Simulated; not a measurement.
Values are calculated unless marked as measured or tabulated.
All-electron atom: Tm22+ in [Ar] 3d10 4s2 4p5.5 4d10 4f1 5p0.5 (fractional occupations, a model configuration). Code: a radial shooting solver on a logarithmic mesh with Libxc functionals. Model: scalar-relativistic Kohn-Sham, B86b exchange with PBE correlation, spin-polarised, spherical densities, point nucleus; open shells are filled with parallel spins first (spin-orbit coupling, left out, can overturn this in heavy ions).

Normalised radial functions P(r) = r R(r), r in bohr:

```
   r/bohr * 4s down, o 4p down, + 4f up (the largest magnitude, 1.74, reaches the edge; | marks zero, & curves that meet)
0.0008291                             & *
 0.001237                             & *
 0.001831                             &  *
 0.002731                             &   *
 0.004042                             +o   *
 0.005981                             +o    *
 0.008923                             + o    *
  0.01321                             +   o *
   0.0197                             +  *  o
  0.02916                          *  +        o
  0.04315                    *        +          o
  0.06437                   *         |+     o
  0.09526                          o *| +
    0.141               o             |     +       *
   0.2103                  o          |           *+
   0.3113                *            |          o        +
   0.4643  *                          |                      +  o
   0.6872              *              |               &
    1.017                          *  |  o  +
    1.517                             &+
    2.245                             &
```

4s down: eigenvalue -1057.1 eV, 3 radial nodes at r = 0.0241, 0.0966, 0.258 bohr, <r> = 0.475 bohr, 90 % of the charge inside 0.677 bohr. 4p down: eigenvalue -933.56 eV, 2 radial nodes at r = 0.0869, 0.260 bohr, <r> = 0.496 bohr, 90 % of the charge inside 0.712 bohr. 4f up: eigenvalue -596.50 eV, 0 radial nodes, <r> = 0.506 bohr, 90 % of the charge inside 0.769 bohr.

Cost: the calculation behind this took 0.39 s (wall time) on one thread (processor not recorded).
